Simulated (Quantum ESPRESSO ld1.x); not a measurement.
The run below uses ld1.x (Quantum ESPRESSO 7.5).

```
 &input
    atom='U',
    iswitch=1,
    rel=1,
    lsd=1,
    dft='PZ',
    config='[Xe] 4f14',
    verbosity='high',
    prefix='ld1',
    max_out_wfc=37,
    file_charge='ld1.rho',
 /
```

Command: `OMP_NUM_THREADS=1 ld1.x < ld1.in > ld1.out`

Standard output:

```
     Program LD1 v.7.5 starts

     --------------------------- All-electron run ----------------------------

     scalar relativistic calculation

     atomic number is 92.00
     dft =PZ   lsd =1 sic =0 latt =0  beta=0.20 tr2=1.0E-14
     Exchange-correlation= PZ
                           (   1   1   0   0   0   0   0)
     mesh =2141 r(mesh) =  99.30654 a.u. xmin = -8.00 dx = 0.00800
     1 Ry =  13.60569312 eV, c = 137.03599908

     n l     nl                  e(Ry)          e(Ha)          e(eV)
     1 0     1S 1( 1.00)   -8571.332566500   -4285.666283250-116618.9205549
     2 0     2S 1( 1.00)   -1638.103779547    -819.051889773 -22287.5373281
     2 1     2P 1( 3.00)   -1367.920329571    -683.960164786 -18611.5042209
     3 0     3S 1( 1.00)    -445.236479569    -222.618239784  -6057.7509082
     3 1     3P 1( 3.00)    -370.249013624    -185.124506812  -5037.4944585
     4 0     4S 1( 1.00)    -144.091171576     -72.045585788  -1960.4602622
     4 1     4P 1( 3.00)    -119.456495594     -59.728247797  -1625.2884206
     3 2     3D 1( 5.00)    -305.489471450    -152.744735725  -4156.3960009
     5 0     5S 1( 1.00)     -61.504673387     -30.752336694   -836.8137117
     5 1     5P 1( 3.00)     -53.026326962     -26.513163481   -721.4599321
     4 2     4D 1( 5.00)     -94.805938979     -47.402969490  -1289.9005120
     4 3     4F 1( 7.00)     -68.732362027     -34.366181014   -935.1514254
     1 0     1S 2( 1.00)   -8571.332566500   -4285.666283250-116618.9205549
     2 0     2S 2( 1.00)   -1638.103779547    -819.051889773 -22287.5373281
     2 1     2P 2( 3.00)   -1367.920329571    -683.960164786 -18611.5042209
     3 0     3S 2( 1.00)    -445.236479569    -222.618239784  -6057.7509082
     3 1     3P 2( 3.00)    -370.249013624    -185.124506812  -5037.4944585
     4 0     4S 2( 1.00)    -144.091171576     -72.045585788  -1960.4602622
     4 1     4P 2( 3.00)    -119.456495594     -59.728247797  -1625.2884206
     3 2     3D 2( 5.00)    -305.489471450    -152.744735725  -4156.3960009
     5 0     5S 2( 1.00)     -61.504673387     -30.752336694   -836.8137117
     5 1     5P 2( 3.00)     -53.026326962     -26.513163481   -721.4599321
     4 2     4D 2( 5.00)     -94.805938979     -47.402969490  -1289.9005120
     4 3     4F 2( 7.00)     -68.732362027     -34.366181014   -935.1514254

     final scf error:  5.3E-15 reached in  27 iterations

     Etot =  -55495.067886 Ry,  -27747.533943 Ha, -755048.863494 eV
     Total magnetization:    0.00 Bohr mag.

     Ekin =   65412.468506 Ry,   32706.234253 Ha,  889981.972917 eV
     Encl = -137668.881204 Ry,  -68834.440602 Ha,-1873080.550252 eV
     Eh   =   17631.300468 Ry,    8815.650234 Ha,  239886.063526 eV
     Exc  =    -869.955656 Ry,    -434.977828 Ha,  -11836.349685 eV

     normalization and overlap integrals

     s(1S/1S) =  1.000000  <r> =   0.0136  <r2> =    0.0003  r(max) =   0.0081
     s(1S/2S) = -0.054191
     s(1S/3S) = -0.023699
     s(1S/4S) = -0.012094
     s(1S/5S) = -0.006459
     s(2S/2S) =  1.000000  <r> =   0.0573  <r2> =    0.0039  r(max) =   0.0481
     s(2S/3S) = -0.015616
     s(2S/4S) = -0.007574
     s(2S/5S) = -0.003995
     s(2P/2P) =  1.000000  <r> =   0.0534  <r2> =    0.0035  r(max) =   0.0413
     s(2P/3P) = -0.011762
     s(2P/4P) = -0.005448
     s(2P/5P) = -0.002850
     s(3S/3S) =  1.000000  <r> =   0.1478  <r2> =    0.0250  r(max) =   0.1362
     s(3S/4S) = -0.005631
     s(3S/5S) = -0.002849
     s(3P/3P) =  1.000000  <r> =   0.1520  <r2> =    0.0268  r(max) =   0.1395
     s(3P/4P) = -0.004629
     s(3P/5P) = -0.002321
     s(4S/4S) =  1.000000  <r> =   0.3189  <r2> =    0.1147  r(max) =   0.3031
     s(4S/5S) = -0.002091
     s(4P/4P) =  1.000000  <r> =   0.3429  <r2> =    0.1334  r(max) =   0.3257
     s(4P/5P) = -0.001744
     s(3D/3D) =  1.000000  <r> =   0.1382  <r2> =    0.0223  r(max) =   0.1142
     s(3D/4D) = -0.003416
     s(5S/5S) =  1.000000  <r> =   0.6328  <r2> =    0.4458  r(max) =   0.6177
     s(5P/5P) =  1.000000  <r> =   0.6915  <r2> =    0.5335  r(max) =   0.6745
     s(4D/4D) =  1.000000  <r> =   0.3543  <r2> =    0.1442  r(max) =   0.3257
     s(4F/4F) =  1.000000  <r> =   0.3468  <r2> =    0.1399  r(max) =   0.2820
     s(1S/1S) =  1.000000  <r> =   0.0136  <r2> =    0.0003  r(max) =   0.0081
     s(1S/2S) = -0.054191
     s(1S/3S) = -0.023699
     s(1S/4S) = -0.012094
     s(1S/5S) = -0.006459
     s(2S/2S) =  1.000000  <r> =   0.0573  <r2> =    0.0039  r(max) =   0.0481
     s(2S/3S) = -0.015616
     s(2S/4S) = -0.007574
     s(2S/5S) = -0.003995
     s(2P/2P) =  1.000000  <r> =   0.0534  <r2> =    0.0035  r(max) =   0.0413
     s(2P/3P) = -0.011762
     s(2P/4P) = -0.005448
     s(2P/5P) = -0.002850
     s(3S/3S) =  1.000000  <r> =   0.1478  <r2> =    0.0250  r(max) =   0.1362
     s(3S/4S) = -0.005631
     s(3S/5S) = -0.002849
     s(3P/3P) =  1.000000  <r> =   0.1520  <r2> =    0.0268  r(max) =   0.1395
     s(3P/4P) = -0.004629
     s(3P/5P) = -0.002321
     s(4S/4S) =  1.000000  <r> =   0.3189  <r2> =    0.1147  r(max) =   0.3031
     s(4S/5S) = -0.002091
     s(4P/4P) =  1.000000  <r> =   0.3429  <r2> =    0.1334  r(max) =   0.3257
     s(4P/5P) = -0.001744
     s(3D/3D) =  1.000000  <r> =   0.1382  <r2> =    0.0223  r(max) =   0.1142
     s(3D/4D) = -0.003416
     s(5S/5S) =  1.000000  <r> =   0.6328  <r2> =    0.4458  r(max) =   0.6177
     s(5P/5P) =  1.000000  <r> =   0.6915  <r2> =    0.5335  r(max) =   0.6745
     s(4D/4D) =  1.000000  <r> =   0.3543  <r2> =    0.1442  r(max) =   0.3257
     s(4F/4F) =  1.000000  <r> =   0.3468  <r2> =    0.1399  r(max) =   0.2820

     ------------------------ End of All-electron run ------------------------
```

Run on one thread of a shared host, so times are rough (Intel(R) Xeon(R) Processor @ 2.60GHz): 0.78 s of CPU time, 0.85 s wall, 27 iterations on 2141 mesh points.
